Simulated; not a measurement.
Er IV, configuration [Xe] 4f11 (the NIST ground configuration).

All-electron calculation, scalar-relativistic Kohn-Sham, SOGGA, spin-polarised, spherical densities, point nucleus; open shells are filled with parallel spins first (spin-orbit coupling, left out, can overturn this in heavy ions). Program: a radial shooting solver on a logarithmic mesh with Libxc functionals.

Energy parts (eV):
total: -355927.70
kinetic: 385926.65
electron-nucleus: -871605.67
Hartree: 137151.91
exchange-correlation: -7400.60

Orbitals (lengths in bohr, moments of r in powers of bohr; <r^-3> diverges for s and p1/2; r(90%) holds 90 % of the orbital's charge):
\begin{tabular}{lrrrr}
orbital & occ. & eigenvalue (eV) & r(90%) & <r^-3> \\ \hline
1s up & 1 & -57386.70 & 0.0369 & - \\
1s down & 1 & -57386.70 & 0.0369 & - \\
2s up & 1 & -9668.458 & 0.134 & - \\
2s down & 1 & -9668.414 & 0.134 & - \\
2p up & 3 & -8555.646 & 0.125 & 14310 \\
2p down & 3 & -8555.614 & 0.125 & 14310 \\
3s up & 1 & -2192.919 & 0.331 & - \\
3s down & 1 & -2191.561 & 0.330 & - \\
3p up & 3 & -1854.478 & 0.336 & 3082 \\
3p down & 3 & -1853.123 & 0.336 & 3085 \\
3d up & 5 & -1430.637 & 0.317 & 409.0 \\
3d down & 5 & -1429.596 & 0.317 & 409.5 \\
4s up & 1 & -460.2771 & 0.729 & - \\
4s down & 1 & -457.4828 & 0.730 & - \\
4p up & 3 & -348.8397 & 0.783 & 698.6 \\
4p down & 3 & -346.0910 & 0.784 & 697.7 \\
4d up & 5 & -199.5992 & 0.875 & 78.04 \\
4d down & 5 & -196.9042 & 0.876 & 77.85 \\
4f up & 7 & -36.4615 & 1.30 & 11.35 \\
4f down & 4 & -34.0474 & 1.33 & 11.15 \\
5s up & 1 & -82.5321 & 1.76 & - \\
5s down & 1 & -81.2478 & 1.77 & - \\
5p up & 3 & -55.7508 & 2.08 & 95.40 \\
5p down & 3 & -54.8191 & 2.10 & 92.90 \\
\end{tabular}

The highest occupied level is 4f down at -34.047 eV. For comparison, the ionisation energy in NIST's Atomic Spectra Database is 42.42 eV (semi-empirical). In exact Kohn-Sham theory the highest level is minus the ionisation energy, but local and semilocal functionals leave it too shallow, through self-interaction and a potential that decays too fast; potentials with the right tail come closer. The density falls to 0.001 e/bohr^3 at r = 3.13 bohr. Spin moment in Bohr magnetons: 3.

Time and hardware: the run behind this took 0.31 s of wall time on one thread (processor not recorded).
